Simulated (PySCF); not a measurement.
Isomers of C4H12FNSi2, mass 149.049 u with the commonest isotopes. Level of theory: PBE0/pcSseg-1 in PySCF (dipole) on a GFN2-xTB geometry, gas phase. One conformer each, none proved a minimum here; rigid rotors.

Question: Order these by radius of gyration √(Σ m r²/M), smallest first.
A. `[F:1][SiH2:2][NH:3][SiH2:4][CH2:5][CH:6]1[CH2:7][CH2:8]1` with F1–Si2–N3–Si4 32°, Si2–N3–Si4–C5 180°, N3–Si4–C5–C6 180°, Si4–C5–C6–C7 -80°
B. `[F:1][CH2:2][Si@:3]1([CH2:4][SiH3:5])[CH2:6][CH2:7][NH:8]1` with F1–C2–Si3–C4 23°, C2–Si3–C4–Si5 64°, C2–Si3–C6–C7 -113°, Si3–C6–C7–N8 8°, C6–C7–N8–Si3 -10°, C2–Si3–N8–C7 124°
C. `[CH3:1][C@:2]1([SiH2:3][SiH2:4][F:5])[CH2:6][CH2:7][NH:8]1` with C1–C2–Si3–Si4 66°, C2–Si3–Si4–F5 -164°, C1–C2–C6–C7 -127°, C2–C6–C7–N8 14°, C6–C7–N8–C2 -15°, C1–C2–N8–C7 131°
D. `[CH3:1][C:2]1([CH3:3])[NH:4][CH2:5][Si@@H:6]([F:7])[SiH2:8]1` with C1–C2–N4–C5 -60°, C2–N4–C5–Si6 -52°, N4–C5–Si6–F7 -100°, C5–Si6–Si8–C2 9°

Answer: D (2.072 Å), B (2.211 Å), C (2.340 Å), A (2.763 Å).

Question: Order these by rotational constant A, largest first.
A. `[CH3:1][C@:2]1([SiH2:3][SiH2:4][F:5])[CH2:6][CH2:7][NH:8]1` with C1–C2–Si3–Si4 66°, C2–Si3–Si4–F5 -164°, C1–C2–C6–C7 -127°, C2–C6–C7–N8 14°, C6–C7–N8–C2 -15°, C1–C2–N8–C7 131°
B. `[F:1][SiH2:2][NH:3][SiH2:4][CH2:5][CH:6]1[CH2:7][CH2:8]1` with F1–Si2–N3–Si4 32°, Si2–N3–Si4–C5 180°, N3–Si4–C5–C6 180°, Si4–C5–C6–C7 -80°
C. `[F:1][CH2:2][Si@:3]1([CH2:4][SiH3:5])[CH2:6][CH2:7][NH:8]1` with F1–C2–Si3–C4 23°, C2–Si3–C4–Si5 64°, C2–Si3–C6–C7 -113°, Si3–C6–C7–N8 8°, C6–C7–N8–Si3 -10°, C2–Si3–N8–C7 124°
D. `[CH3:1][C:2]1([CH3:3])[NH:4][CH2:5][Si@@H:6]([F:7])[SiH2:8]1` with C1–C2–N4–C5 -60°, C2–N4–C5–Si6 -52°, N4–C5–Si6–F7 -100°, C5–Si6–Si8–C2 9°

Answer: B (4867 MHz), A (2915 MHz), D (2418 MHz), C (1764 MHz).

Question: Order these by out-of-plane moment Σ m c² = (Ia + Ib − Ic)/2, largest first.
A. `[CH3:1][C:2]1([CH3:3])[NH:4][CH2:5][Si@@H:6]([F:7])[SiH2:8]1` with C1–C2–N4–C5 -60°, C2–N4–C5–Si6 -52°, N4–C5–Si6–F7 -100°, C5–Si6–Si8–C2 9°
B. `[F:1][CH2:2][Si@:3]1([CH2:4][SiH3:5])[CH2:6][CH2:7][NH:8]1` with F1–C2–Si3–C4 23°, C2–Si3–C4–Si5 64°, C2–Si3–C6–C7 -113°, Si3–C6–C7–N8 8°, C6–C7–N8–Si3 -10°, C2–Si3–N8–C7 124°
C. `[CH3:1][C@:2]1([SiH2:3][SiH2:4][F:5])[CH2:6][CH2:7][NH:8]1` with C1–C2–Si3–Si4 66°, C2–Si3–Si4–F5 -164°, C1–C2–C6–C7 -127°, C2–C6–C7–N8 14°, C6–C7–N8–C2 -15°, C1–C2–N8–C7 131°
D. `[F:1][SiH2:2][NH:3][SiH2:4][CH2:5][CH:6]1[CH2:7][CH2:8]1` with F1–Si2–N3–Si4 32°, Si2–N3–Si4–C5 180°, N3–Si4–C5–C6 180°, Si4–C5–C6–C7 -80°

Answer: C (79.75 u·Å²), A (74.52 u·Å²), B (63.21 u·Å²), D (24.34 u·Å²).

| SMILES | point group | Ia (u·Å²) | Ib (u·Å²) | Ic (u·Å²) | κ | μa (D) | μb (D) | μc (D) |
| --- | --- | --- | --- | --- | --- | --- | --- | --- |
| F[SiH2]N[SiH2]CC1CC1 | C1 | 103.83 | 1058.27 | 1113.42 | -0.99 | 1.10 | 2.38 | 0.22 |
| C[C@]1([SiH2][SiH2]F)CCN1 | C1 | 173.37 | 722.52 | 736.40 | -0.99 | 1.83 | 0.33 | 0.04 |
| CC1(C)NC[Si@@H](F)[SiH2]1 | C1 | 209.05 | 505.16 | 565.16 | -0.86 | 2.11 | 0.83 | 1.33 |
| FC[Si@]1(C[SiH3])CCN1 | C1 | 286.56 | 505.43 | 665.57 | -0.52 | 1.47 | 1.06 | 0.23 |

Cost: 4 timed runs behind this (PBE0/pcSseg-1 NMR shielding; inputs of 20 atoms) took 43 to 83 s of wall time each, on one thread of Arm Neoverse N1 or Arm Neoverse V1. The hosts were shared, so the times are rough.
